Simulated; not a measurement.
System: silver atom, Ag, net charge 0, doublet state.

Property: ionisation energy (to the singlet state of charge +1; each state is the SCF solution reached for its spin), in eV. Frozen core in correlated methods unless marked; unrestricted references for open shells; no spin-orbit coupling. The frozen core is the preceding noble-gas configuration, with the filled d and f shells of earlier blocks. Past Kr the def2 sets carry scalar-relativistic core potentials. CBS(X,Y): correlation extrapolated as X^-3; Hartree-Fock from the larger set.

CCSD(T)/CBS(def2-TZVPPD,def2-QZVPPD) gives 7.54 eV.

### Question
Another calculation gave 7.87 eV. Which level was it?
A) SVWN5/def2-TZVPD
B) wB97M-V/def2-TZVPD
C) r2SCAN/def2-TZVPD
D) B2PLYP/def2-TZVPD

### Answer
C, r2SCAN/def2-TZVPD. The others give 7.52 (B2PLYP), 7.30 (wB97M-V), 8.33 (SVWN5) eV.
